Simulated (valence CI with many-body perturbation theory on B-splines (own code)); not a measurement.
# Fl100+: magnetic and hyperfine properties of the levels

Computed by valence CI with perturbative core correlation (CI+MBPT): four valence electrons over a frozen Dirac-Fock core [Ne], radial functions for each j: 11 s, 11 p, 9 d, 7 f, 5 g, 2 h, 1 i, with the one-electron correlation potential Σ1, the two-electron term Σ2, the three-electron term Σ3, Breit, model QED; selected CI, second order for the rest (own B-spline code, finite nucleus).

The last digits are not significant, and no measured levels were compared; by estimate large intervals hold to a few tenths of a per cent, small ones and those within an open d or f shell to about a per cent. The start configuration was taken from a lighter ion of the sequence.

A/g_I is the dipole constant over the nuclear g factor μ/I (μ in nuclear magnetons, uniformly magnetised nucleus), B/Q the quadrupole constant per barn. Both hold the static response of the core; the bare values leave it out. Large factors of s and p1/2 electrons are usually good to 5 to 10 %; those of open d and f shells near neutrality can be off by tens of per cent, and small factors of p3/2, d and f electrons come from cancelling terms and can be off by a factor of two or in sign, in half-filled shells by more. B is blank for J = 1/2, where it vanishes, and for nearly pure S terms. Energies count from the lowest level. Levels with J = 0 are left out.

Levels are named by their leading jj configuration (3d3/2^4 stands for four electrons in 3d with j = 3/2), which in mixed levels can hold well under half, so a name can repeat and another be missing. Letters in brackets count levels of one name in rising energy.

```
                         Level  E (× 10³ cm⁻¹)      g  A/g_I (MHz)  A/g_I bare  B/Q (MHz/b)  B/Q bare
        (3s^2 3p1/2 3p3/2) J=1           26685  1.470     -7570000    -7460000      1200000   1190000
        (3s^2 3p1/2 3p3/2) J=2           26787  1.127      9590000     9450000      2340000   2320000
        (3s 3p1/2^2 3p3/2) J=2           29372  1.452     1.99e+07    1.95e+07      2310000   2290000
        (3s 3p1/2^2 3p3/2) J=1           29674  1.035    -1.55e+07   -1.52e+07       994000    987000
        (3s^2 3p1/2 3d3/2) J=2           29757  0.740      9470000     9360000       519000    526000
        (3s^2 3p1/2 3d3/2) J=1           30535  0.893    -1.09e+07   -1.07e+07       492000    492000
        (3s 3p1/2^2 3d3/2) J=1           32526  0.459    -1.87e+07   -1.84e+07       222000    226000
        (3s 3p1/2^2 3d3/2) J=2           32643  1.069     1.98e+07    1.95e+07       440000    448000
        (3s^2 3p1/2 3d5/2) J=2           34815  1.260     -5560000    -5470000       333000    333000
        (3s^2 3p1/2 3d5/2) J=3           34857  1.075      6050000     5970000       381000    381000
        (3s 3p1/2^2 3d5/2) J=3           37513  1.302     1.31e+07    1.29e+07       371000    371000
        (3s 3p1/2^2 3d5/2) J=2           37737  1.029    -1.27e+07   -1.25e+07       305000    305000
            (3s^2 3p3/2^2) J=2           53633  1.296      1040000     1030000        56200     55600
    (3s 3p1/2 3p3/2^2) J=2 [a]           55886  1.491      9430000     9260000       150000    148000
        (3s 3p1/2 3p3/2^2) J=3           56164  1.284     1.88e+07    1.85e+07       106000    105000
    (3s 3p1/2 3p3/2^2) J=2 [b]           56450  1.097      3360000     3330000       -17500    -17000
    (3s 3p1/2 3p3/2^2) J=1 [a]           56498  1.221      9690000     9550000     -1480000  -1460000
    (3s 3p1/2 3p3/2^2) J=1 [b]           56706  1.294     1.89e+07    1.86e+07      1420000   1400000
        (3s^2 3p3/2 3d3/2) J=3           57021  1.044      1490000     1480000      2730000   2720000
        (3s^2 3p3/2 3d3/2) J=1           57194  1.110      1870000     1860000     -1240000  -1230000
        (3s^2 3p3/2 3d3/2) J=2           57207  1.031      -699000     -662000       -85500    -84700
(3s 3p1/2 3p3/2 3d3/2) J=2 [a]           58807  1.065      3640000     3590000      -142000   -141000
(3s 3p1/2 3p3/2 3d3/2) J=1 [a]           58905  1.060      5830000     5750000     -1080000  -1070000
(3s 3p1/2 3p3/2 3d3/2) J=3 [a]           58984  1.081     1.15e+07    1.14e+07      1080000   1080000
    (3s 3p1/2 3p3/2 3d3/2) J=4           59228  1.101     1.47e+07    1.45e+07      2690000   2680000
         (3p1/2^2 3p3/2^2) J=2           59235  1.240     1.00e+07     9860000      -124000   -126000
(3s 3p1/2 3p3/2 3d3/2) J=2 [b]           59410  0.892     1.09e+07    1.07e+07      -906000   -894000
(3s 3p1/2 3p3/2 3d3/2) J=3 [b]           59554  1.019      7170000     7070000      1530000   1520000
(3s 3p1/2 3p3/2 3d3/2) J=1 [b]           59641  0.936     2.84e+07    2.79e+07       593000    592000
(3s 3p1/2 3p3/2 3d3/2) J=3 [c]           59665  1.111      6820000     6720000      2380000   2360000
(3s 3p1/2 3p3/2 3d3/2) J=1 [c]           59685  1.404     2.98e+07    2.93e+07       739000    734000
(3s 3p1/2 3p3/2 3d3/2) J=2 [c]           59761  1.220      3170000     3130000      1380000   1370000
(3s 3p1/2 3p3/2 3d3/2) J=2 [d]           60059  0.985     -2740000    -2680000       249000    252000
(3s 3p1/2 3p3/2 3d3/2) J=1 [d]           60123  0.996     -5270000    -5160000      -915000   -910000
```

The calculation behind this took 3.3 min (wall time) on one thread of Arm Neoverse V2. The host was shared, so the time is rough.
